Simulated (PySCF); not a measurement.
**Radial density of Cm⁷⁹⁺ (curium, charge +79)**

UHF, [Ne] 3s2 3p5, 2P determinant. Computed with PySCF 2.14 in an uncontracted even-tempered set (16 s from 28 bohr⁻², ratio 2.5; 13 p from 37 bohr⁻², ratio 2.5; 4 d from 140 bohr⁻², ratio 2.7; 4 f from 220 bohr⁻², ratio 2.7), with scalar relativity by spin-free X2C-1e.

```csv
r (bohr),4πr²ρ (e/bohr),4πr²(ρα − ρβ)
0.0161,118.5,2.2442
0.0270,152.4,3.7854
0.0455,158.6,1.3963
0.0765,67.26,1.8899
0.129,68.67,9.2414
0.216,11.61,1.7262
0.364,0.08195,0.0123
```

Densities and radii are taken from the X2C orbitals without a picture-change correction, which distorts them close to the nucleus.

Spin-orbit coupling, absent here, splits the open shell strongly.
